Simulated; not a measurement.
All-electron atom: Rn2+ in [Hg] 6p3 7s1 (not the ground configuration). Calculated with a radial shooting solver on a logarithmic mesh with Libxc functionals: Dirac Kohn-Sham, PBE, spin-unpolarised, spherical densities, finite nucleus; open shells are shared between the two j in proportion to 2j + 1; Fermi nuclear charge, rms radius 5.6915 fm.

Normalised radial functions P(r) = r R(r) (large component), r in bohr:

```
   r/bohr * 5p3/2 (the largest magnitude, 1.26, reaches the edge; | marks zero)
 0.002067                             *
 0.002425                             *
 0.002846                             *
  0.00334                             *
  0.00392                             |*
   0.0046                             |*
 0.005355                             |*
 0.006284                             |*
 0.007374                             | *
 0.008654                             | *
  0.01016                             |  *
  0.01182                             |  *
  0.01387                             |   *
  0.01628                             |    *
  0.01911                             |     *
  0.02242                             |     *
   0.0261                             |      *
  0.03063                             |      *
  0.03594                             |      *
  0.04218                             |      *
   0.0495                             |    *
  0.05763                             |  *
  0.06762                             *
  0.07936                         *   |
  0.09313                      *      |
   0.1093                   *         |
   0.1282                   *         |
   0.1493                    *        |
   0.1752                         *   |
   0.2056                             |  *
   0.2413                             |         *
   0.2831                             |             *
   0.3296                             |              *
   0.3868                             |         *
   0.4539                             |*
   0.5327                   *         |
   0.6251         *                   |
   0.7278   *                         |
    0.854  *                          |
    1.002     *                       |
    1.176           *                 |
     1.38                 *           |
    1.607                      *      |
    1.886                          *  |
    2.213                            *|
    2.597                             *
    3.047                             *
    3.576                             *
    4.163                             *
    4.885                             *
    5.733                             *
    6.728                             *
    7.895                             *
    9.191                             *
    10.79                             *
    12.66                             *
```

5p3/2: eigenvalue -143.12 eV, 3 radial nodes at r = 0.0679, 0.193, 0.462 bohr, <r> = 0.895 bohr, 90 % of the charge inside 1.28 bohr.

Cost: the calculation behind this took 0.21 s on one thread of Intel Xeon Platinum 8488C. The host was shared with other jobs.
